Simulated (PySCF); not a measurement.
Isomers of C5H9ClO2.

All values: CAM-B3LYP/def2-SVPD (PySCF) at PBE0-D3(BJ)/def2-SVP geometries, gas phase, one conformer each. Core orbitals are frozen in the response; Δα² is half the sum of the squared differences of the principal polarisabilities.

Question: Rank by mean static polarisability, highest first.
A. `[CH3:1][C@@H:2]1[O:3][CH2:4][O:5][C@H:6]1[CH2:7][Cl:8]` with O5–C6–C7–Cl8 61°, C1–C2–O3–C4 -157°, C2–O3–C4–O5 38°, O3–C4–O5–C6 -25°, C4–O5–C6–C7 -122°
B. `[CH2:1]=[C:2]([Cl:3])[CH2:4][O:5][CH2:6][CH2:7][OH:8]` with C1–C2–C4–O5 3°, C2–C4–O5–C6 -177°, C4–O5–C6–C7 -172°, O5–C6–C7–O8 60°, C6–C7–O8–H -50°
C. `[CH3:1][C:2]([CH3:3])([Cl:4])[CH2:5][C:6](=[O:7])[OH:8]` with C1–C2–C5–C6 66°, C2–C5–C6–O7 -7°, C5–C6–O8–H 179°

Answer: B (12.68 Å³), C (12.08 Å³), A (11.71 Å³).

Question: Rank by dipole moment, highest first.
A. `[Cl:1][CH2:2][C@@H:3]1[CH2:4][CH2:5][O:6][CH2:7][O:8]1` with Cl1–C2–C3–C4 -65°, C2–C3–C4–C5 -171°, C3–C4–C5–O6 53°, C4–C5–O6–C7 -57°, C5–O6–C7–O8 61°
B. `[CH2:1]=[C:2]([Cl:3])[CH2:4][O:5][CH2:6][CH2:7][OH:8]` with C1–C2–C4–O5 3°, C2–C4–O5–C6 -177°, C4–O5–C6–C7 -172°, O5–C6–C7–O8 60°, C6–C7–O8–H -50°
C. `[CH3:1][C@@H:2]1[O:3][CH2:4][O:5][C@H:6]1[CH2:7][Cl:8]` with O5–C6–C7–Cl8 61°, C1–C2–O3–C4 -157°, C2–O3–C4–O5 38°, O3–C4–O5–C6 -25°, C4–O5–C6–C7 -122°

Answer: C (2.05 D), B (1.60 D), A (0.98 D).

All values together:

```tsv
SMILES	μ (D)	HOMO (eV)	LUMO (eV)	α (Å³)	Δα (Å³)
CC(=O)O[C@H](C)CCl	1.74	-9.63	1.08	12.00	1.69
C=C(Cl)COCCO	1.60	-8.86	0.79	12.68	4.33
CC(C)(Cl)CC(=O)O	1.72	-9.87	0.82	12.08	2.95
C[C@@H]1OCO[C@H]1CCl	2.05	-9.06	1.17	11.71	1.74
ClC[C@@H]1CCOCO1	0.98	-9.48	1.35	11.82	3.14
```

Conformers: `[CH3:1][C:2](=[O:3])[O:4][C@H:5]([CH3:6])[CH2:7][Cl:8]` with C1–C2–O4–C5 -178°, C2–O4–C5–C6 -162°, O4–C5–C7–Cl8 58°; `[CH2:1]=[C:2]([Cl:3])[CH2:4][O:5][CH2:6][CH2:7][OH:8]` with C1–C2–C4–O5 3°, C2–C4–O5–C6 -177°, C4–O5–C6–C7 -172°, O5–C6–C7–O8 60°, C6–C7–O8–H -50°; `[CH3:1][C:2]([CH3:3])([Cl:4])[CH2:5][C:6](=[O:7])[OH:8]` with C1–C2–C5–C6 66°, C2–C5–C6–O7 -7°, C5–C6–O8–H 179°; `[CH3:1][C@@H:2]1[O:3][CH2:4][O:5][C@H:6]1[CH2:7][Cl:8]` with O5–C6–C7–Cl8 61°, C1–C2–O3–C4 -157°, C2–O3–C4–O5 38°, O3–C4–O5–C6 -25°, C4–O5–C6–C7 -122°; `[Cl:1][CH2:2][C@@H:3]1[CH2:4][CH2:5][O:6][CH2:7][O:8]1` with Cl1–C2–C3–C4 -65°, C2–C3–C4–C5 -171°, C3–C4–C5–O6 53°, C4–C5–O6–C7 -57°, C5–O6–C7–O8 61°.

Time and hardware: 5 timed runs behind this (TDDFT CAM-B3LYP/def2-SVPD; inputs of 17 atoms) took 44 s to 3.1 min of wall time each (median 93 s), on one thread of various Intel Xeon processors (where recorded). Some hosts were shared with other jobs, which can slow a run.
